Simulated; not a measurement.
Values are calculated unless marked as measured or tabulated.
Kinetic energies: the exact non-interacting value of the Kohn-Sham orbitals and orbital-free approximations, in hartree. Species: Au+ [Xe] 4f14 5d10; P3+ [Ne] 3s2. Code: a radial shooting solver on a logarithmic mesh with Libxc functionals. Model: non-relativistic Kohn-Sham, LDA (Slater exchange, Perdew-Wang correlation), spin-polarised, spherical densities, point nucleus. Every spin shell is full or empty, so the densities are truly spherical. Functionals are evaluated on that one density, not self-consistently.

functional,Au+,P3+
exact,17854.4,337.081
Thomas-Fermi,17025,311.98
von Weizsacker,6343.9,210.33
TF + vW,23369,522.31
TF + vW/5,18294,354.04
LC94,17855,337.63
APBEK,17860,338.07
revAPBEK,17885,339.34
Perdew 92,17731,335.39
Pearson,17702,331.50
LKT,20704,443.86
PG1,20075,423.80
DePristo-Kress,17817,337.23
Ernzerhof,17767,337.61

Run times: of two timed runs behind this, the shorter needed 0.1 s of wall time and the longer 0.25 s, on one thread (processor not recorded).
